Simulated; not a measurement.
Question: The mean radii <r> (bohr) of the occupied orbitals of an atom or ion are listed with their occupations. All-electron calculation, Dirac Kohn-Sham, BLYP, spin-unpolarised, spherical densities, point nucleus. Program: a radial shooting solver on a logarithmic mesh with Libxc functionals.

orbital      occ.      <r>
1s1/2           2  0.01157
2s1/2           2  0.04770
2p1/2           2  0.03802
2p3/2           4  0.04974
3s1/2           2   0.1251
3p1/2           2   0.1168
3p3/2           4   0.1377
3d3/2           4   0.1180
3d5/2           6   0.1240
4s1/2           2   0.2695
4p1/2           2   0.2665
4p3/2           4   0.3061
4d3/2           4   0.2992
4d5/2           6   0.3103
4f5/2           6   0.2921
4f7/2           8   0.2974
5s1/2           2   0.5451
5p1/2           2   0.5607
5p3/2           4   0.6434
5d3/2           4   0.6996
5d5/2           6   0.7274
6s1/2           2    1.195
6p1/2           2    1.325
6p3/2           4    1.601
5f5/2     5.57143    1.000
5f7/2     7.42857    1.035
7s1/2           1    3.156
7p1/2    0.333333    3.879
7p3/2    0.666667    4.590

Name the element and its charge. Open shells, if any, are shared by 2j + 1.

Answer: Z = 102, nobelium, charge +1: No+ in [Rn] 5f13 7s1 7p1. The 1s radius gives Z: for a bare nucleus <r> = (2 gamma + 1)/(2Z) with gamma = sqrt(1 - (Z/c)^2), 0.01145 bohr for Z = 102, and screening makes it slightly larger (0.01157 here). The occupations add up to 101, and the charge is Z minus that.

Time and hardware: the calculation behind this needed 0.25 s on one thread (processor not recorded).
